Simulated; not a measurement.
Consider the ligand exchange at a Zn–C bond: `F[CH2][Zn][F]` + `O[SiH3]` → `[F][Zn][O][SiH3]` + `CF`.

Program: an electronic-structure code. Geometries: PBE0-D4/def2-TZVP. ΔE: electronic, gas phase. CCSD(T)/CBS adds triple-zeta CCSD(T) − MP2 to the extrapolated MP2 energy (def2 sets, frozen cores). This one scheme is used for every species. Functionals use def2-TZVPP. HSE06 is defined as in plane-wave codes. Scalar relativity is left out up to krypton. Each species was taken in one conformer, which may not be the lowest.

```
             level  ΔE (kJ/mol)
        r2SCANh-D4        -73.4
          HSE06-D4        -68.3
           ωB97X-V        -77.2
          PBE-QIDH        -81.1
            revPBE        -57.6
             HSE06        -67.5
RPA@PBE/def2-TZVPP        -83.8
      MP2/def2-SVP       -105.7
```

Task: What does CCSD(T)/CBS give? (An estimate is asked.)

Result: the program gave: -83.5 kJ/mol. The listed levels differ from it by 10.1, 15.2, 6.3, 2.4, 25.9, 16.0, -0.3, -22.2 kJ/mol.

Task: What do rigid-rotor, harmonic-oscillator terms from PBE0-D4/def2-TZVP frequencies (298.15 K, 1 bar) make of the CCSD(T)/CBS value? (An estimate is asked.)

Result: the program gave: ΔZPE = +2.3 kJ/mol, ΔH = -80.3 kJ/mol, ΔS = 2 J/(mol·K), ΔG = -81.0 kJ/mol. Modes under 50 cm⁻¹ make the entropy rough.

Largest T1 diagnostic among the species: 0.017.

From PBE to PBE0 (25 % exact exchange), in def2-TZVPP and without D4, ΔE moves by −10.8 kJ/mol. In def2-TZVPP, CCSD(T) changes the Hartree–Fock value by +21.1 kJ/mol (the triples alone add +2.9 kJ/mol) and MP2 by +20.1 kJ/mol. Leaving LDA and LC-ωPBE aside and taking each functional with its dispersion term where it has one, the values, not all of them listed here, spread over 28.0 kJ/mol, from BHLYP-D4 to PBE-D4. LDA lies +4.2 kJ/mol from PBE without D4.

Wall times of runs on species here (5 to 7 atoms): CCSD(T)/def2-SVP single point (2 runs), 0.25 to 0.4 s each on 2 threads; PBE0-D4/def2-TZVPP single point (4 runs), 0.55 to 3 s each on 2 to 4 threads; CCSD(T)/def2-TZVPP single point (2 runs), 1.5 to 5.5 s each on 2 threads; PBE0-D4/def2-TZVP vibrational analysis (4 runs), 7.5 to 75 s each on 2 to 4 threads. The processor was Arm Neoverse V1 (where recorded). Some hosts were shared, and the program was a development build.
